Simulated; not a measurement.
Reactions of C3H7ClSn (`C[CH](C)[Sn][Cl]`).

Program: an electronic-structure code. Geometries: PBE0-D4/def2-TZVP. ΔE: electronic, gas phase. CCSD(T)/CBS adds triple-zeta CCSD(T) − MP2 to the extrapolated MP2 energy (def2 sets, frozen cores). This one scheme is used for every species, atoms too. DFT in def2-TZVPP. No spin–orbit coupling; open shells (•) take unrestricted orbitals. Spin–orbit coupling would lower the free atoms: a little for C, Cl; strongly for Sn. Elements past krypton have def2 core potentials. Bonds to Ge, Sn are less sure, by a few kJ/mol each and by 10 to 20 or more in all where they break to atoms, as the def2 sets lack core-valence functions. Scalar relativity is left out up to krypton. One conformer a species, not always the lowest.

```tsv
reaction	r2SCAN-D4 (kJ/mol)
`C[CH](C)[Sn][Cl]` + `CCCl` → `CC(C)Cl` + `C[CH2][Sn][Cl]`	-14
`C[CH](C)[Sn][Cl]` + H–F → `C[CH](C)[Sn][F]` + HCl	32
`C[CH](C)[Sn][Cl]` + H₂S → `[SH][Sn][Cl]` + `CCC`	-151
`C[CH](C)[Sn][Cl]` + `CCS` → `CC(C)S` + `C[CH2][Sn][Cl]`	-9
`C[CH](C)[Sn][Cl]` → 3 C• + Cl• + 7 H• + Sn•	4386
`C[CH](C)[Sn][Cl]` + `C[N](C)[Ge][F]` → `C[N](C)[Sn][Cl]` + `C[CH](C)[Ge][F]`	24
```

Give the CCSD(T)/CBS values in the same order. (An estimate is asked.)

Computed: -13, 39, -137, -8, 4390, 23 kJ/mol.

Largest T1 diagnostic: 0.017, for `C[N](C)[Sn][Cl]`.

Wall times of runs on species here (2 to 12 atoms): PBE0-D4/def2-TZVPP single point (15 runs), 0.15 to 4.1 s each; PBE0-D4/def2-TZVP vibrational analysis (15 runs), 1.2 s to 3.4 min each. They ran on 2 to 8 threads of various Arm Neoverse and Intel Xeon processors (where recorded). Some hosts were shared, so the times are rough. The program was a development build.
